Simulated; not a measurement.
Input (CCSD(T)/def2-SVPD):

Input:
```yaml
crystal:
  periodic: [false, false, false]
  atoms:
    - {symbol: Sn, position_ang: [-0.00000000, -0.00000000, -0.00000000]}
    - {symbol: H, position_ang: [0.62512032, -0.47874728, 1.49682175]}
    - {symbol: H, position_ang: [-0.36569028, 1.62694844, -0.28241660]}
    - {symbol: H, position_ang: [-0.25943004, -1.14820116, -1.21440515]}
basis:
  gaussian:
    orbitals: def2-SVPD
total_charge: 1
magnetization: {spin_polarized: false}
correlation: {method: ccsd_t, electrons: outside_noble_gas}
output: {forces: true}
```

Output:

```
WARN dft: RAYON_NUM_THREADS=1 ignored (pool sized by the plan → 1); use --threads N
Functional definition: HF
integrals: 0.03 GiB planned
663 factors; integrals over basis functions are off by at most 3.2e-4 eV
mean field: 0.11 GiB planned
mean field evaluation 1: about -5844.1400 eV, gradient 7.4e0 eV
mean field evaluation 2: about -5844.1430 eV, gradient 7.4e0 eV
mean field evaluation 4: about -5844.4367 eV, gradient 2.5e-1 eV
mean field evaluation 8: about -5844.4370 eV, gradient 3.2e-4 eV
mean field -5844.43696189 eV, -214.7790968477 hartree, gradient 1.1e-6 eV, S^2 0.000000; 0 other end points of the search recorded, 0 dependent functions left out
9 core orbitals not correlated
reference -5844.43696189 eV, -214.7790968477 hartree; 3, 3 occupied and 44, 44 virtual orbitals, 663 factors
densities: 0.12 GiB planned
second order -2.10064472 eV of doubles, -0.00000000 eV of singles
coupled cluster: 0.10 GiB planned
cycle   1  -2.55249365 eV  change   -4.5e-1 eV  update   5.3e-2
cycle   2  -2.74405721 eV  change   -1.9e-1 eV  update   2.0e-2
cycle   3  -2.74778082 eV  change   -3.7e-3 eV  update   3.9e-3
cycle   4  -2.74805447 eV  change   -2.7e-4 eV  update   1.1e-3
cycle   5  -2.74801919 eV  change    3.5e-5 eV  update   3.7e-4
cycle   6  -2.74796404 eV  change    5.5e-5 eV  update   8.3e-5
cycle   7  -2.74798888 eV  change   -2.5e-5 eV  update   2.2e-5
cycle   8  -2.74798921 eV  change   -3.3e-7 eV  update   6.6e-6
cycle   9  -2.74798669 eV  change    2.5e-6 eV  update   1.5e-6
perturbative correction -0.04133020 eV, -0.0015188567 hartree
the calculation of the forces begins
mean field evaluation 16: about -5844.4330 eV, gradient 4.6e-2 eV
Total energy: -5847.22627877 eV, -214.8816023526 hartree
Atom 0 at    -0.000000    -0.000000    -0.000000 Å, force     0.000000    -0.000000     0.000000 eV/Å
Atom 1 at     0.625120    -0.478747     1.496822 Å, force     0.064646    -0.049509     0.154791 eV/Å
Atom 2 at    -0.365690     1.626948    -0.282417 Å, force    -0.037817     0.168248    -0.029206 eV/Å
Atom 3 at    -0.259430    -1.148201    -1.214405 Å, force    -0.026829    -0.118739    -0.125586 eV/Å
Dipole moment:     0.000000    -0.000000     0.000000 e Å
```
